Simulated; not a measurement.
The gradient vanishes at this geometry of [GeHF4]− (point group C2v).

```xyz
6

Ge    -0.0418     0.1294     0.0000
F      2.0351    -0.2439     0.0000
F      0.6633     1.7947     0.0000
F     -1.5912     1.0619     0.0000
F     -1.5030    -1.3938     0.0000
H      0.4376    -1.3482     0.0000
```
Charge -1, spin multiplicity 1.

Problem. A frequency calculation with PBE/def2-TZVPD, restricted as run follows. What does it show?

Solution. Saddle of order 3, 599i, 416i, 168i cm⁻¹. Modes (cm⁻¹): 599i, 416i, 168i, 111, 231, 302, 309, 384, 492, 586, 596, 1915. The lowest imaginary mode moves mainly H6. Stepping along it and relaxing lowers the energy by 362.3 kJ/mol: the bonds are kept, in a shape that is square pyramidal, H at the apex, trans F/F, F/F (that point against this one: F–Ge 1.82 against 1.81/2.11 Å; sorted bond angles differing by up to 43°), and the point group is then C4v (first-order saddle, 83i cm⁻¹). Further pushes lead 12.27 kJ/mol lower still, to a minimum (same bonds, trigonal bipyramidal, trans F/F; C2v).
